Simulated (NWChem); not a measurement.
System: GaH$_{3}$OCl$_{2}$; SMILES of its parts O.[Cl][GaH][Cl]

NWChem input:

```
start job
memory heap 200 mb stack 900 mb global 1100 mb
geometry units angstroms noautosym nocenter noautoz
  Ga     0.193563     0.000079     0.575448
  H      0.399103     0.001254     2.116786
  Cl    -0.413328     1.840089    -0.471083
  Cl    -0.421582    -1.838797    -0.467977
  O      2.129532    -0.004763    -0.315033
  H      2.130568    -0.786494    -0.900631
  H      2.134725     0.777536    -0.899905
end
basis spherical
  * library def2-svp
end
dft
  xc b3lyp
  iterations 150
end
property
  response 1 0.0773
end
task dft property
```

Output (shortened):

```
             Northwest Computational Chemistry Package (NWChem) 7.3.0
             --------------------------------------------------------

                             Geometry "geometry" -> ""
                             -------------------------

 Output coordinates in angstroms (scale by  1.889725989 to convert to a.u.)

  No.       Tag          Charge          X              Y              Z
 ---- ---------------- ---------- -------------- -------------- --------------
    1 Ga                  31.0000     0.19356300     0.00007900     0.57544800
    2 H                    1.0000     0.39910300     0.00125400     2.11678600
    3 Cl                  17.0000    -0.41332800     1.84008900    -0.47108300
    4 Cl                  17.0000    -0.42158200    -1.83879700    -0.46797700
    5 O                    8.0000     2.12953200    -0.00476300    -0.31503300
    6 H                    1.0000     2.13056800    -0.78649400    -0.90063100
    7 H                    1.0000     2.13472500     0.77753600    -0.89990500

 Effective nuclear repulsion energy (a.u.)     453.1126010834

                              NWChem Property Module
                              ----------------------

                                 NWChem DFT Module
                                 -----------------

 Summary of "ao basis" -> "ao basis" (spherical)
 ------------------------------------------------------------------------------
       Tag                 Description            Shells   Functions and Types
 ---------------- ------------------------------  ------  ---------------------
 Ga                         def2-svp                12       32   5s4p3d
 H                          def2-svp                 3        5   2s1p
 Cl                         def2-svp                 8       18   4s3p1d
 O                          def2-svp                 6       14   3s2p1d

            General Information
            -------------------
          SCF calculation type: DFT
          Wavefunction type:  closed shell.
          No. of atoms     :     7
          No. of electrons :    76
           Alpha electrons :    38
            Beta electrons :    38
          Charge           :     0
          Spin multiplicity:     1
          Use of symmetry is: off; symmetry adaption is: off
          Maximum number of iterations: 150
          AO basis - number of functions:    97
                     number of shells:    43
          Convergence on energy requested:  1.00D-06
          Convergence on density requested:  1.00D-05
          Convergence on gradient requested:  5.00D-04

              XC Information
              --------------
                         B3LYP Method XC Potential
                     Hartree-Fock (Exact) Exchange  0.200
                        Slater Exchange Functional  0.800 local
                    Becke 1988 Exchange Functional  0.720 non-local
              Lee-Yang-Parr Correlation Functional  0.810
                  VWN I RPA Correlation Functional  0.190 local

             Grid Information
             ----------------
          Grid used for XC integration:  medium
          Radial quadrature: Mura-Knowles
          Angular quadrature: Lebedev.
          Tag              B.-S. Rad. Rad. Pts. Rad. Cut. Ang. Pts.
          ---              ---------- --------- --------- ---------
          Ga                  1.30      112           8.0       590
          H                   0.35       45          10.0       434
          Cl                  1.00       88          10.0       590
          O                   0.60       49           8.0       434
          Grid pruning is: on
          Number of quadrature shells:   472
          Spatial weights used:  Erf1

      Superposition of Atomic Density Guess
      -------------------------------------

 Sum of atomic energies:       -2917.81189035

      Non-variational initial energy
      ------------------------------

 Total energy =   -2918.495083
 1-e energy   =   -4963.298510
 2-e energy   =    1591.690826
 HOMO         =      -0.393483
 LUMO         =       0.036420

   convergence    iter        energy       DeltaE   RMS-Dens  Diis-err
 ---------------- ----- ----------------- --------- --------- ---------
 d= 0,ls=0.0,diis     1  -2921.8272004250 -3.37D+03  1.31D-02  5.72D-01
 d= 0,ls=0.0,diis     2  -2921.8427623681 -1.56D-02  7.02D-03  3.89D-01
 d= 0,ls=0.0,diis     3  -2921.8919925189 -4.92D-02  1.52D-03  4.60D-02
 d= 0,ls=0.0,diis     4  -2921.8965421785 -4.55D-03  2.84D-04  5.23D-03
 d= 0,ls=0.0,diis     5  -2921.8968189968 -2.77D-04  7.43D-05  1.15D-04
  Resetting Diis
 d= 0,ls=0.0,diis     6  -2921.8968274593 -8.46D-06  2.09D-05  6.61D-06
 d= 0,ls=0.0,diis     7  -2921.8968279634 -5.04D-07  1.73D-05  1.13D-06
 d= 0,ls=0.0,diis     8  -2921.8968278137  1.50D-07  1.00D-05  2.71D-06
 d= 0,ls=0.0,diis     9  -2921.8968280850 -2.71D-07  7.50D-07  5.02D-09

         Total DFT energy =    -2921.896828084975
      One electron energy =    -4964.176681525636
           Coulomb energy =     1730.579315392222
    Exchange-Corr. energy =     -141.412063034958
 Nuclear repulsion energy =      453.112601083397

 Numeric. integr. density =       75.999981857557

                       DFT Final Molecular Orbital Analysis
                       ------------------------------------

[...]

 DFT Linear Response polarizability / au
 Frequency  =       0.0773000 / au
 Wavelength =     589.4353558 / nm
              X              Y              Z
 -----------------------------------------------
 X      42.4481670      0.0409778      1.0489881
 Y       0.0409779     58.3702057     -0.0096907
 Z       1.0489680     -0.0096906     47.5511303
 -----------------------------------------------
 Eigenvalues =      42.2408372     58.3703157     47.7583501
 Isotropic   =      49.4565010
 Anisotropic =      14.1988880
 -----------------------------------------------

 Magnetic Dipole Response Matrix (nonzero elements):
```

Level: B3LYP/def2-SVP. Geometry: optimised at B3LYP/6-31G* (spherical d).
